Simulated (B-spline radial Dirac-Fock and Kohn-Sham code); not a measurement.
Magnetic form factor of the 5f shell of Bk⁹⁺

System: berkelium as Bk⁹⁺ in the configuration [Xe] 4f14 5d10 5f6 6s2 6p2.

Level of theory: relativistic Hartree-Fock (Dirac-Fock) wave functions, averaged over the configuration; a radial finite-basis atomic code. ⟨j_K⟩ is the integral of the 5f radial density with the spherical Bessel function j_K(4πsr), s = sin θ/λ.

```
s (Å⁻¹)     ⟨j0⟩     ⟨j2⟩    ⟨j4⟩    ⟨j6⟩
      0   1.0000   0.0000  0.0000  0.0000
   0.05   0.9787   0.0085  0.0000  0.0000
    0.1   0.9175   0.0324  0.0004  0.0000
   0.15   0.8236   0.0677  0.0020  0.0000
    0.2   0.7074   0.1088  0.0058  0.0002
   0.25   0.5806   0.1495  0.0126  0.0007
    0.3   0.4539   0.1847  0.0227  0.0018
   0.35   0.3363   0.2107  0.0357  0.0037
    0.4   0.2337   0.2256  0.0506  0.0069
   0.45   0.1493   0.2293  0.0663  0.0113
    0.5   0.0837   0.2231  0.0815  0.0170
    0.6   0.0037   0.1891  0.1057  0.0312
    0.7  -0.0253   0.1413  0.1179  0.0467
    0.8  -0.0249   0.0937  0.1176  0.0603
    0.9  -0.0116   0.0544  0.1075  0.0698
      1   0.0043   0.0260  0.0916  0.0744
    1.1   0.0177   0.0079  0.0734  0.0743
    1.2   0.0268  -0.0018  0.0555  0.0704
    1.4   0.0322  -0.0050  0.0262  0.0557
    1.6   0.0268   0.0012  0.0083  0.0383
```

Radial moments of the shell: ⟨r²⟩ = 1.166, ⟨r⁴⟩ = 2.208, ⟨r⁶⟩ = 6.268 in powers of bohr.

Values without a named source are computed, but for edge energies of neutral atoms, which are taken from tables.
